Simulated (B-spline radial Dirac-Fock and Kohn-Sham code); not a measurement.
Z = 117 (tennessine), transition energy 159 keV. Method: a Dirac-Hartree-Slater potential of the neutral atom with a Latter tail (no hole, which puts coefficients of high multipoles low close above an edge), finite nucleus with surface currents. Computed with a B-spline atomic structure program. The K shell is not open to conversion at this energy. Subshells that would emit electrons below 1 keV are left out.

Q: A pure transition shows α(L) = 11.9, L1/L2 = 0.115 and L1/L3 = 0.370. What is its multipolarity?
A. E3
B. M3
C. E1
D. M2
E. E4
F. M1
G. M4
H. E2

A: H. For comparison, α(L), L1/L2, L1/L3 are E1 0.0594, 0.860, 1.82; E3 141, 0.0810, 0.380; E4 1030, 0.0668, 0.330; M1 14.2, 4.14, 746; M2 85.0, 6.60, 5.45; M3 667, 5.87, 0.749; M4 5460, 5.08, 0.266.
